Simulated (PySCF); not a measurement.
# A survey of 15N NMR shifts

Computed data (PySCF 2.14.0 with density-fitted response routines): shieldings: GIAO PBE0/pcSseg-1, structure optimised with GFN2-xTB. Single conformer, non-relativistic Hamiltonian, equivalent nuclei averaged, no solvent model.

Shieldings were converted by a linear fit to measured shifts: 15N (scatter 6.3 ppm rms vs CH3NO2, solution or neat liquid). Occasional misses reach two or three times the rms, and more in compound classes unlike the fitted ones.

Question: Give the 15N shifts of `N#CC[C@H]1C=NCC1`, `N#CC1(F)CC1`, `CNc1ccccn1`, `Clc1ncccp1`, `C=N[SiH2]N(C)C(C)=O`.

Answer: 
```json
{"compound": "[N:1]#[C:2][CH2:3][C@H:4]1[CH:5]=[N:6][CH2:7][CH2:8]1", "environment": "N6: imine nitrogen", "δ (ppm)": "-31.2"}
{"compound": "[N:1]#[C:2][CH2:3][C@H:4]1[CH:5]=[N:6][CH2:7][CH2:8]1", "environment": "N1: nitrile nitrogen", "δ (ppm)": "-118.2"}
{"compound": "N#CC1(F)CC1", "environment": "nitrile nitrogen", "δ (ppm)": "-105.8"}
{"compound": "[CH3:1][NH:2][c:3]1[cH:4][cH:5][cH:6][cH:7][n:8]1", "environment": "N8: pyridine-type ring nitrogen", "δ (ppm)": "-111.1"}
{"compound": "[CH3:1][NH:2][c:3]1[cH:4][cH:5][cH:6][cH:7][n:8]1", "environment": "N2: aniline-type nitrogen", "δ (ppm)": "-312.3"}
{"compound": "Clc1ncccp1", "environment": "pyridine-type ring nitrogen", "δ (ppm)": "-60.2"}
{"compound": "[CH2:1]=[N:2][SiH2:3][N:4]([CH3:5])[C:6]([CH3:7])=[O:8]", "environment": "N2: imine nitrogen", "δ (ppm)": "-11.7"}
{"compound": "[CH2:1]=[N:2][SiH2:3][N:4]([CH3:5])[C:6]([CH3:7])=[O:8]", "environment": "N4: amide-type nitrogen", "δ (ppm)": "-274.0"}
```

Cost: 5 timed runs behind this (PBE0/pcSseg-1 NMR shielding; inputs of 10 to 18 atoms) needed 14 to 88 s of wall time each (median 33 s), on one thread of AMD EPYC or Arm Neoverse V1 (where recorded). Some hosts were shared with other jobs.
